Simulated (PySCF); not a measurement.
Job file and geometry (Å, from GFN2-xTB) of an NMR shielding run on C₆H₁₃AsBN, GIAO PBE0/pcSseg-1 NMR shielding, non-relativistic, gas phase (PySCF 2.14.0, density-fitted response routines); density fitting, a coarse starting grid and PySCF grid level 2 are the driver's defaults:

```
$ OMP_NUM_THREADS=1 python probes_run.py task.json out

{"job": {"kind": "nmr", "xc": "PBE0", "basis": "pcSseg-1"}, "charge": 0, "multiplicity": 1}
C      4.065072     0.144636    -0.507603
C      2.628257     0.294274    -0.418439
C      1.430889     0.420561    -0.350757
B     -0.076935     0.568997    -0.279807
N     -0.634333     1.363717     0.721209
As    -1.145810    -0.862801     2.828933
C     -0.991312    -0.184692    -1.308755
C     -2.325712    -0.751744    -0.879603
C     -2.288039     0.419930    -1.795839
H      4.559193     0.738230     0.262055
H      4.338973    -0.902379    -0.375859
H      4.410136     0.476926    -1.487101
H     -0.078675     1.918162     1.351437
H     -1.618914     1.569856     0.770223
H     -1.096916    -1.996869     3.813446
H      0.209575    -0.433468     3.281491
H     -0.519297    -1.737507     1.800930
H     -0.474094    -0.782695    -2.052140
H     -2.626523    -1.709341    -1.279088
H     -2.636539    -0.595156     0.147175
H     -2.578776     1.386850    -1.411898
H     -2.560630     0.273113    -2.830860
```

Question: Write the output of this run.

Answer: 
```
coarse grid: 80848 points
cycle   1  E = -2550.8759019266  dE =  1.681e-01  |g| = 8.433e-01  |ddm| = 4.317e+00
cycle   2  E = -2550.8425645101  dE =  3.334e-02  |g| = 7.901e-01  |ddm| = 1.247e+00
cycle   3  E = -2550.9389828911  dE = -9.642e-02  |g| = 3.180e-01  |ddm| = 8.645e-01
cycle   4  E = -2550.9630843545  dE = -2.410e-02  |g| = 9.122e-02  |ddm| = 2.885e-01
cycle   5  E = -2550.9648867902  dE = -1.802e-03  |g| = 1.940e-02  |ddm| = 7.668e-02
cycle   6  E = -2550.9649696611  dE = -8.287e-05  |g| = 5.113e-03  |ddm| = 1.926e-02
cycle   7  E = -2550.9649753679  dE = -5.707e-06  |g| = 1.435e-03  |ddm| = 5.649e-03
final grid: 172360 points
cycle   8  E = -2550.9650080643  dE =  2.652e-07  |g| = 1.971e-03  |ddm| = 4.509e-03
cycle   9  E = -2550.9650070869  dE =  9.773e-07  |g| = 2.901e-03  |ddm| = 3.850e-03
cycle  10  E = -2550.9650089325  dE = -1.846e-06  |g| = 2.803e-04  |ddm| = 2.180e-03
cycle  11  E = -2550.9650089509  dE = -1.844e-08  |g| = 6.536e-05  |ddm| = 2.512e-04
cycle  12  E = -2550.9650089520  dE = -1.063e-09  |g| = 1.792e-05  |ddm| = 6.753e-05
cycle  13  E = -2550.9650089521  dE = -6.730e-11  |g| = 2.614e-06  |ddm| = 1.303e-05
converged SCF energy = -2550.9650089521

GIAO shielding tensors (ppm)
atom      isotropic    diamagn.    paramagn.     s11        s22        s33       span
  0 C      180.641     252.633     -71.992    172.712    173.450    195.760     23.048
  1 C       73.846     278.555    -204.709    -10.672      3.315    228.896    239.568
  2 C       94.216     257.090    -162.874     -2.191      7.887    276.952    279.142
  3 B       66.708     194.698    -127.990     21.997     58.146    119.981     97.984
  4 N      156.993     320.382    -163.389     55.281    191.411    224.288    169.006
  5 As    1950.484    2877.759    -927.275   1854.094   1973.441   2023.917    169.823
  6 C      182.214     249.978     -67.764    143.658    178.452    224.533     80.874
  7 C      176.631     252.314     -75.684    148.860    173.144    207.889     59.029
  8 C      177.253     256.339     -79.086    151.396    172.779    207.583     56.187
  9 H       29.633      28.206       1.427     24.377     28.082     36.439     12.061
 10 H       29.537      29.903      -0.366     24.524     28.141     35.946     11.422
 11 H       29.532      27.467       2.066     24.416     27.821     36.360     11.944
 12 H       28.045      33.252      -5.207     24.459     25.486     34.190      9.731
 13 H       28.699      33.758      -5.059     25.035     28.597     32.464      7.429
 14 H       29.599      29.127       0.472     22.025     22.899     43.874     21.849
 15 H       29.695      31.078      -1.382     21.778     26.048     41.260     19.482
 16 H       29.753      32.362      -2.608     22.749     26.067     40.443     17.694
 17 H       31.310      33.333      -2.023     24.092     29.203     40.635     16.543
 18 H       30.962      30.809       0.153     25.143     26.685     41.057     15.914
 19 H       30.934      32.714      -1.780     24.916     27.817     40.068     15.152
 20 H       31.499      32.638      -1.140     25.289     30.071     39.136     13.847
 21 H       30.984      30.665       0.318     24.767     26.481     41.703     16.936
```

Relativistic effects, spin–orbit coupling among them, are left out; they matter for As and for the light atoms bonded to it.

Size and cost of the density-fitted run: 242 basis functions, 87 s wall time on 1 thread of an Arm Neoverse V1, shared host; peak memory 1.1 GiB.
